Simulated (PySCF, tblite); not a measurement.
Isomers of C3H13FSi3. Computed values, GFN2-xTB/tblite, gas phase, harmonic and unscaled. The method is semi-empirical: single wavenumbers can be off by several per cent or more. Modes of hydrogen on silicon can be 10 to 20 % off. One conformer each.

Electronic energies: PBE0/pcSseg-1 single points on the GFN2-xTB geometries (PySCF, gas phase).

```tsv
SMILES	electronic energy, lowest = 0 (kcal/mol)
C[C@H]([SiH2]F)[SiH2]C[SiH3]	13.7
CCC[SiH2][SiH2][SiH2]F	21.2
C[Si@@H](C[SiH3])C[SiH2]F	0.0
```

Task: How do GFN2-xTB zero-point energies change the relative energies?

Result: 
```csv
SMILES,ZPE (kcal/mol),of it from modes above 1550 cm⁻¹,electronic (kcal/mol),"with ZPE, lowest = 0 (kcal/mol)",lowest mode (cm⁻¹),rings
C[Si@@H](C[SiH3])C[SiH2]F,89.0,49.3,0.0,0.0,30,0
C[C@H]([SiH2]F)[SiH2]C[SiH3],88.5,48.2,13.7,13.2,36,0
CCC[SiH2][SiH2][SiH2]F,90.9,48.7,21.2,23.1,13i,0
```

The zero-point energies span 2.4 kcal/mol, from `C[C@H]([SiH2]F)[SiH2]C[SiH3]` to `CCC[SiH2][SiH2][SiH2]F`. Slightly imaginary modes are left out of the zero-point energy: `CCC[SiH2][SiH2][SiH2]F` 13.2i cm⁻¹. The order is unchanged.

Task: And how do the electronic energies of GFN2-xTB itself compare?

Result: `C[Si@@H](C[SiH3])C[SiH2]F` 1.8; `C[C@H]([SiH2]F)[SiH2]C[SiH3]` 0.0; `CCC[SiH2][SiH2][SiH2]F` 4.2 kcal/mol, lowest = 0. Against the energies above, taken from the same isomer `C[Si@@H](C[SiH3])C[SiH2]F`, the largest difference is 18.8 kcal/mol.

Wall-clock times with 20 atoms in the input: PBE0/pcSseg-1 NMR shielding in PySCF (3 runs), 67 to 75 s each. They ran on one thread of Arm Neoverse N1. The times give a sense of scale. The hosts were shared with other jobs.
